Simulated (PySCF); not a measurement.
Species: In(NH2Me)Cl3, CH5Cl3InN.
SMILES: `C[NH2]->[In]([Cl])([Cl])[Cl]`

The closed-shell ground state was solved at several levels (PySCF, density fitting, gas phase). Geometry: PBE0-D3(BJ)/def2-SVP; no solvent, vibrations or thermal averaging. Atoms past krypton carry effective core potentials; spin–orbit coupling is left out.

```csv
level,basis functions,HOMO (eV),LUMO (eV),gap (eV),dipole (D)
PBE0/pcSseg-1 (def2-TZVP on In),181,-8.73,-1.81,6.92,6.28
wB97X-D/pcSseg-1 (def2-TZVP on In),181,-10.67,-0.15,10.52,6.35
```

Q: What might wB97X-D/def2-SVPD (193 basis functions) give for the same quantities?

A: HOMO -10.64 eV, LUMO -0.32 eV, gap 10.32 eV, dipole 6.18 D.

Q: Over all these levels, which gives the widest orbital gap and which the narrowest?

A: wB97X-D/pcSseg-1 (def2-TZVP on In) (range-separated hybrid) has the widest, 10.52 eV, and PBE0/pcSseg-1 (def2-TZVP on In) (global hybrid, 25 % exact exchange) the narrowest, 6.92 eV. The two share the basis. From the narrowest to the widest the HOMO moves by -1.94 eV and the LUMO by +1.66 eV.

Q: How far do the dipole and the HOMO energy spread over the levels?

A: The dipole runs from 6.18 to 6.35 D (mean 6.27 D) and the HOMO from -10.67 to -8.73 eV.

Wall times with 11 atoms in the input: PBE0/pcSseg-1 In:def2-TZVP NMR shielding, 29 s; wB97X-D/pcSseg-1 In:def2-TZVP NMR shielding, 30 s; TDDFT wB97X-D/def2-SVPD, 4.1 min. They ran on one thread of Arm Neoverse V1. The times give a sense of scale, and aren't a controlled comparison. The hosts were shared, so the times are rough.
